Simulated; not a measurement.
Initial-state core-level shifts of the rutherfordium ion Rf2+ when its valence configuration changes from [Rn] 5f14 7s2. Calculated with a radial shooting solver on a logarithmic mesh with Libxc functionals: Dirac Kohn-Sham, BLYP, spin-unpolarised, spherical densities, finite nucleus; open shells fill j = l - 1/2 first; Fermi nuclear charge, rms radius 5.95 fm (estimated from 0.836 A^(1/3) + 0.57 fm). Shifts are changes of the shell-averaged eigenvalues in eV (positive: less bound); the change of the density at the nucleus, which sets a Mossbauer isomer shift, is in e/bohr^3, on a base of 1.72e+07.

| valence | 4f | 5p | 6s | 6p | density at nucleus |
|---|---|---|---|---|---|
| 5f14 6d1 7s1 | +1.979 | +1.992 | +2.032 | +1.846 | -780 |
| 5f14 6d1 7p1 | +0.890 | +0.902 | +0.946 | +0.804 | -1370 |
| 5f14 6d0.5 7s0.5 7p1 | -0.086 | -0.080 | -0.056 | -0.106 | -995 |
| 5f14 7s1 7p1 | -1.096 | -1.096 | -1.089 | -1.040 | -601 |
| 5f13 7s2 7p1 | -10.341 | -9.949 | -7.507 | -6.150 | +686 |
| 5f13 7s1 7p2 | -11.380 | -10.984 | -8.524 | -7.117 | +1 |
| 5f13 6d1 7s1 7p1 | -8.119 | -7.727 | -5.301 | -4.168 | -220 |
| 5f13 6d1.5 7s0.5 7p1 | -7.052 | -6.659 | -4.233 | -3.204 | -641 |
| 5f13.5 6d0.5 7s2 | -3.496 | -3.315 | -2.139 | -1.597 | +208 |

Run times: 10 timed runs behind this needed 0.21 to 0.24 s of wall time each (median 0.23 s), on one thread (processor not recorded).
